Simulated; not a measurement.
Results of a calculation; reference values are marked as such.
Q: The mean radii <r> (bohr) of the occupied orbitals of an atom or ion are listed with their occupations. Code: a radial shooting solver on a logarithmic mesh with Libxc functionals. Model: scalar-relativistic Kohn-Sham, LDA (Slater exchange, Perdew-Wang correlation), spin-polarised, spherical densities, finite nucleus; Fermi nuclear charge, rms radius of each element as measured or else 0.836 A^(1/3) + 0.57 fm.

orbital  occ.      <r>
1s down     1  0.01411
1s up       1  0.01411
2s up       1  0.05927
2s down     1  0.05927
2p up       3  0.05488
2p down     3  0.05488
3s up       1   0.1529
3s down     1   0.1529
3p up       3   0.1566
3p down     3   0.1566
3d up       5   0.1422
3d down     5   0.1422
4s up       1   0.3321
4s down     1   0.3321
4p up       3   0.3567
4p down     3   0.3567
4d up       5   0.3709
4d down     5   0.3709
4f up       7   0.3703
4f down     7   0.3702
5s up       1   0.6972
5s down     1   0.6972
5p up       3   0.7847
5p down     3   0.7847
5d up       5   0.9291
5d down     5   0.9288
6s up       1    1.530
6s down     1    1.527
6p up       3    1.863
6p down     3    1.858
7s up       1    3.678
7s down     1    3.720
6d up       1    2.839

Name the element and its charge. Open shells, if any, are filled with parallel spins first.

A: Z = 90, thorium, charge +1: Th+ in [Rn] 6d1 7s2. The 1s radius gives Z: for a bare nucleus <r> = (2 gamma + 1)/(2Z) with gamma = sqrt(1 - (Z/c)^2), 0.01393 bohr for Z = 90, and screening makes it slightly larger (0.01411 here). The occupations add up to 89, and the charge is Z minus that.

Cost: the run behind this took 0.44 s on one thread (processor not recorded).
